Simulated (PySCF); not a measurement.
AsF₂H₃Si, SMILES F[SiH]([AsH2])F. Heavy atoms are numbered as in [SiH:1]([F:2])([F:3])[AsH2:4]. Hydrogens are named by the atom that carries them.

Geometry optimised at B3LYP-D3(BJ)/def2-SVP.

The numbers are results of PBE/def2-TZVP (PySCF), not measurements.

ESP charges are fitted to the potential on shells at 1.4 to 2.0 van der Waals radii. Atomic charges (e), one atom of each kind:

```
atom          IAO  ESP fit  meta-Löwdin
----------  -----  -------  -----------
Si1 (SiH)    1.25     0.55         1.13
F2          -0.51    -0.22        -0.47
As4 (AsH2)  -0.08    -0.09        -0.12
H on Si1    -0.15    -0.08        -0.11
H on As4     0.00     0.03         0.02
```

Give the Mayer and Wiberg (Löwdin basis) orders of the bonds. (The exact figures need the calculation; the answer reports its results.)


```tsv
bond	Mayer	Wiberg
Si1–F2	1.14	1.75
Si1–F3	1.14	1.75
Si1–As4	1.06	1.37
```
